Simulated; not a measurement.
Reactions of CH$_{4}$F$_{2}$SSi (`FC[SiH](F)S`).

Gas-phase electronic energies from the program, PBE0-D4/def2-TZVP geometries. CBS: MP2 limit from def2 TZ/QZ plus the TZ coupled-cluster correction, frozen cores. This one scheme is used for every species. Functionals use def2-TZVPP. B3LYP here is the variant with VWN-RPA as its local correlation; programs differ in this. One conformer a species, not always the lowest. Close contacts that the SMILES don't draw, and that count in the energies: S···B 2.08 Å in `B[SiH](F)S`.

```
                                                   reaction  B3LYP-D4 (eV)  B2PLYP (eV)  HF/CBS(def2) (eV)
                  `FC[SiH](F)S` + CH₄ → `C[SiH](F)CF` + H₂S           0.68         0.67               0.60
 `FC[SiH](F)S` + `FCOB[SiH3]` → `FC[SiH2]F` + `FCOB[SiH2]S`           0.13         0.09               0.01
                  `FC[SiH](F)S` + NH₃ → `N[SiH](F)S` + `CF`          -0.91        -0.94              -1.09
`FC[SiH](F)S` + `C=N[SiH2]N` → `N[SiH2][SiH](F)S` + `C=NCF`           0.58         0.65               0.79
                  `FC[SiH](F)S` + BH₃ → `B[SiH](F)S` + `CF`          -0.04        -0.02               0.54
```

Give the CCSD(T)/CBS values in the same order. (An estimate is asked.)

The calculation gave: 0.66, 0.12, -0.92, 0.63, -0.03 eV.

Largest T1 diagnostic: 0.014, for `FCOB[SiH3]`.

Wall times of runs on species here (3 to 12 atoms): PBE0-D4/def2-TZVPP single point (15 runs), 0.25 to 4.1 s each on 2 to 4 threads, plus one NVIDIA H100 GPU for one of the runs; PBE0-D4/def2-TZVP vibrational analysis (12 runs), 1.7 s to 2.7 min each on 2 to 4 threads. They ran on various AMD EPYC, Arm Neoverse and Intel Xeon processors (where recorded). Some hosts and some GPUs were shared with other jobs. The program was a development build.
